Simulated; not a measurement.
Compare A (`BOC(C)=O`) with its isomer B (`C=COBO`).

Isolated molecules relaxed with PBE0-D4/def2-TZVP; ΔE leaves out vibrations. CCSD(T)/CBS adds triple-zeta CCSD(T) − MP2 to the extrapolated MP2 energy (def2 sets, frozen cores). DFT in def2-TZVPP. One conformer a species, not always the lowest.

(1) Which is lower in electronic energy at CCSD(T)/CBS, and by how much? (An estimate is asked.)

(2) Give E(B) − E(A) in kJ/mol with CCSD(T)/def2-TZVPP, PBE0-D4, CCSD/def2-TZVPP, BLYP-D4, LDA (SPW92), PBE-D4, r2SCAN-D4. (An estimate is asked.)

(3) Does the order hold for the free energy at 298.15 K (harmonic terms from PBE0-D4)? (Best estimate.)

Largest T1 diagnostic: 0.015.

Results:

(1) The calculation gave: B, by 88.4 kJ/mol.

(2) The program gave: CCSD(T)/def2-TZVPP -83.4, PBE0-D4 -79.5, CCSD/def2-TZVPP -84.0, BLYP-D4 -79.6, LDA (SPW92) -90.1, PBE-D4 -77.7, r2SCAN-D4 -79.2. None reverses the order clearly.

(3) The program gave: Yes: G(B) − G(A) = -80.2 kJ/mol, for one conformer each.

In def2-TZVPP, CCSD(T) changes the Hartree–Fock value by −11.9 kJ/mol (the triples alone add +0.6 kJ/mol) and MP2 changes it by −12.2 kJ/mol. At CCSD(T), def2-SVP lies +17.5 kJ/mol from the extrapolated value and def2-TZVPP +5.0 kJ/mol.

Wall times of runs on species here (10 atoms): BLYP-D4/def2-TZVPP single point (2 runs), 1.5 to 2.5 s each; PBE0-D4/def2-TZVPP single point (2 runs), 2 to 3.2 s each; PBE0-D4/def2-TZVP relaxation (2 runs), 22 to 33 s each; CCSD(T)/def2-TZVPP single point (2 runs), 87 s to 2.7 min each. They ran on 2 to 4 threads of Arm Neoverse V1 or Arm Neoverse V2. The hosts were shared, and the program was a development build.
